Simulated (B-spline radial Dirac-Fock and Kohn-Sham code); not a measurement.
**Satellites and hypersatellites of the K lines of Rf⁹⁺**

System: Rf⁹⁺, configuration 1s2 2s2 2p6 3s2 3p6 3d10 4s2 4p6 4d10 4f14 5s2 5p6 5d10 5f9 6s2 6p6 (tabulated as the ground configuration, which this calculation does not bear out).

Input file task.json (cfg lists n, l and occupation; rrms is the nuclear radius in fm):

```json
{"items": [{
  "Z": 104,
  "q": 9,
  "cfg": [[1, 0, 2], [2, 0, 2], [2, 1, 6], [3, 0, 2], [3, 1, 6], [3, 2, 10], [4, 0, 2], [4, 1, 6], [4, 2, 10], [4, 3, 14], [5, 0, 2], [5, 1, 6], [5, 2, 10], [5, 3, 9], [6, 0, 2], [6, 1, 6]],
  "A": 267,
  "rrms": 5.9532,
  "do": ["binding", "quiet", "double"]
}]}
```

Launch: `python xray_run.py task.json out`

The computed values come from an atomic code on a B-spline grid: Dirac-Fock (average of configuration) total-energy differences with a finite nucleus, the Breit interaction including its frequency dependence, and self-energy and vacuum-polarisation corrections. Each two-hole energy is an average over J within one jj subconfiguration, not an observable level; in light atoms, where LS coupling holds, the j-resolved values are not observed lines, and for a K spectator the Kα1 hypersatellite is nearly forbidden. Correlation energy is missing from these numbers.

Lines without a spectator: Kα2 (K-L2) 126824.7 eV, Kα1 (K-L3) 133925.2 eV, Kβ3 (K-M2) 149063.6 eV, Kβ1 (K-M3) 150763.6 eV. Shifts in eV with one spectator hole (a dash: not computed, or left out as unreliable):

```csv
spectator hole,Kα2,Kα1,Kβ3,Kβ1
K (1s),+1773.9,+2078.1,+2353.7,+2427.8
L2 (2p1/2),+272.2,+422.1,–,+675.4
L3 (2p3/2),+117.9,+161.0,+351.7,–
M2 (3p1/2),–,+76.1,+118.0,+143.3
M3 (3p3/2),+21.50,–,+69.2,+75.9
M4 (3d3/2),+4.99,+4.43,–,–
M5 (3d5/2),-1.51,+5.55,–,–
```
